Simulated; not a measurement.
**Which method gave which barrier?**

Saddle point of C3H10Si, closed shell (C₃H₁₀Si (CC[SiH2]C) → CH₄Si ([CH2][SiH2]) + C₂H₆ (CC); bonds formed: C2–H5; bonds broken: Si1–C2, C4–H5), PBE0-D4/def2-TZVP structure:

```xyz
14
angstrom
Si -0.6952 0.8248 0.9371
C 0.9398 -0.3843 0.1941
C 1.2253 -0.2251 -1.2870
C -2.0340 -0.1525 0.3767
H -0.3778 -0.6449 0.2736
H -0.3653 0.7700 2.3826
H -0.1367 2.0641 0.3144
H 1.5502 0.2900 0.8119
H 1.1648 -1.3881 0.5704
H 0.5599 -0.8586 -1.8802
H 1.0706 0.8077 -1.6095
H 2.2524 -0.4986 -1.5368
H -2.4093 -0.0471 -0.6366
H -2.7446 -0.5572 1.0893
```

Computed with an electronic-structure code (basis: def2-TZVPP, with def2-QZVPP for the basis limit); correlated methods freeze the cores. Extrapolation: Hartree–Fock as exp(−7.88 √X), correlation as X^−2.97. Four methods, as single points on the PBE0-D4 structures, gave these electronic barriers from the start structure: 359.6, 384.1, 401.5, 464.4 kJ/mol.

(1) The methods were, in alphabetical order, CCSD(T), HF, PBE-D4, PBE0-D4. Which gave which? (A judgement: the text doesn't fix the answer.)

The T1 diagnostic stays at or below 0.012. The restricted Hartree–Fock reference is unstable towards an unrestricted one at one or more of these structures.

Results:

(1) By the calculation: PBE-D4 359.6; PBE0-D4 384.1; CCSD(T) 401.5; HF 464.4 kJ/mol. For comparison, CCSD(T) at an estimated basis limit (MP2 extrapolated from triple and quadruple zeta, plus CCSD(T) − MP2 in triple zeta) gives 397.0 kJ/mol.

Labels in which every atom is bracketed show which atoms are joined, not bond orders.

For scale, one of the runs: CCSD(T)/def2-TZVPP, 275 basis functions, launched by `dft run in.yaml --threads 4 --pin off --events-out ev --progress --plain --max-ram 9574MiB`. Hardware: 4 CPU threads of an Arm Neoverse V2, shared host. Wall time 2.7 min; peak host memory 7.4 GiB.
